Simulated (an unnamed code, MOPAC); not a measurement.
Molecule: ZnOH, net charge 1, singlet state. SMILES: [Zn+][OH]
Geometry: optimised at B3LYP-D3(BJ)/def2-TZVP (unnamed code).

Unscaled harmonic wavenumbers (cm⁻¹) in rising order, each level at its own minimum reached from this structure; the order of modes can differ between levels, and a negative number is imaginary. B3LYP-D3(BJ)/def2-TZVP (unnamed code): 661, 899, 3712.

PM6 (MOPAC): 534, 1001, 2543. Zero-point energy 5.8 against 7.5 kcal/mol; where all levels lie over 400 cm⁻¹, the wavenumbers are on average 0.869 times those of B3LYP-D3(BJ)/def2-TZVP.

PM7 (MOPAC): 520, 853, 2803. Zero-point energy 6.0 against 7.5 kcal/mol; where all levels lie over 400 cm⁻¹, the wavenumbers are on average 0.830 times those of B3LYP-D3(BJ)/def2-TZVP.

HF/6-31G* with LANL2DZ past Ar (unnamed code): 752, 835, 4105. Zero-point energy 8.1 against 7.5 kcal/mol; where all levels lie over 400 cm⁻¹, the wavenumbers are on average 1.057 times those of B3LYP-D3(BJ)/def2-TZVP.
